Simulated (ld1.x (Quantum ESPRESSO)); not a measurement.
**Varying the TM potential for plutonium**

Base potential:

* Element: plutonium
* Generator: ld1.x (Quantum ESPRESSO) 7.5
* Type: norm-conserving Troullier–Martins (Kleinman–Bylander form)
* Functional: PBE
* Relativity: fully relativistic
* Frozen core: [Xe] 4f14 5d10
* Valence charge: 16
* Reference configuration: 5f5 6s2 6p6 6d0 7s0 7p0 (charge +3)
* Partial waves: 6p (bound): rc 2.15 bohr; 6d (bound, empty): rc 2.40 bohr; 5f (bound): rc 1.65 bohr; 6s (bound): rc 2.45 bohr
* Local potential: the s channel
* Core correction: none

Open shells are filled in proportion to 2j + 1 (rel_dist='average').

Cutoffs, loose and tight: the cutoffs (Ry, on a coarse ladder) from which the occupation-weighted sum of valence levels, in a spherical-Bessel basis at the reference potential, stays within 10 and 1 mRy of its value at 400 Ry. They do not see the model core or the augmentation charge, which bear on the density cutoff. Test errors are all-electron minus pseudo excitation energies from the reference, over the configurations 5f6 6s2 6p6 6d0 7s2 7p0; 5f6 6s2 6p6 6d0 7s1 7p0; 5f6 6s2 6p6 6d0 7s0 7p0; 5f6 6s2 6p6 6d0 7s1 7p1; 5f6 6s2 6p6 6d0.5 7s1.5 7p0; 5f5 6s2 6p6 6d0 7s2 7p0; 5f6 6s2 6p6 6d0 7s0 7p2. A dash means not determined; rows that change the core or the reference have their own tests. The largest error is taken over the tests solved by every variant that gives reliable tests at all: 5f5 6s2 6p6 6d0 7s2 7p0; 5f6 6s2 6p6 6d0 7s0 7p2; 5f6 6s2 6p6 6d0 7s1 7p0; 5f6 6s2 6p6 6d0 7s1 7p1; 5f6 6s2 6p6 6d0.5 7s1.5 7p0.

A true bound ghost makes a file unfit for plane-wave use even where its test errors are small: the radial tests pick states by their node count and pass the ghost by. Where a test does run into it, the solver fails or the error is huge.

```tsv
change	outcome	cutoff, loose	cutoff, tight	bound ghosts	largest test error (meV)
base	generated	100 Ry	120 Ry	p1/2	+6696
wave 5f (bound): rc 1.65 bohr becomes 5f (bound): rc 1.04 bohr	generated	180 Ry	200 Ry	p1/2	+6675
wave 5f (bound): rc 1.65 bohr becomes 5f (bound): rc 1.40 bohr	generated	120 Ry	140 Ry	p1/2	+6689
wave 5f (bound): rc 1.65 bohr becomes 5f (bound): rc 1.64 bohr	generated	100 Ry	120 Ry	p1/2	+6696
wave 5f (bound): rc 1.65 bohr becomes 5f (bound): rc 1.82 bohr	generated	90 Ry	110 Ry	p1/2	+6699
wave 5f (bound): rc 1.65 bohr becomes 5f (bound): rc 1.94 bohr	generated	90 Ry	100 Ry	p1/2	+6698
wave 5f (bound): rc 1.65 bohr becomes 5f (bound): rc 2.16 bohr	generated	80 Ry	90 Ry	p1/2	+6692
wave 5f (bound): rc 1.65 bohr becomes 5f (bound): rc 2.30 bohr	generated	70 Ry	80 Ry	p1/2	+6687
wave 5f (bound): rc 1.65 bohr becomes 5f (bound): rc 2.44 bohr	generated	70 Ry	80 Ry	p1/2	+6680
```

Question: What comes out with this change to the base: wave 5f (bound): rc 1.65 bohr becomes 5f (bound): rc 1.24 bohr?

Answer: outcome: generated; cutoff, loose: 140 Ry; cutoff, tight: 160 Ry; bound ghosts: p1/2; largest test error (meV): +6683.

Reading the sweep of the f radius (base included, trends over the rows without a ghost): Bound ghosts are found at 1.04, 1.24, 1.4, 1.64, 1.65, 1.82, 1.94, 2.16, 2.3, 2.44 bohr. Every judged row has one, so this setting neither creates nor removes them.

Run times: 10 timed runs behind this needed 4.7 to 7.4 s of wall time each (median 4.8 s), on one thread (processor not recorded).
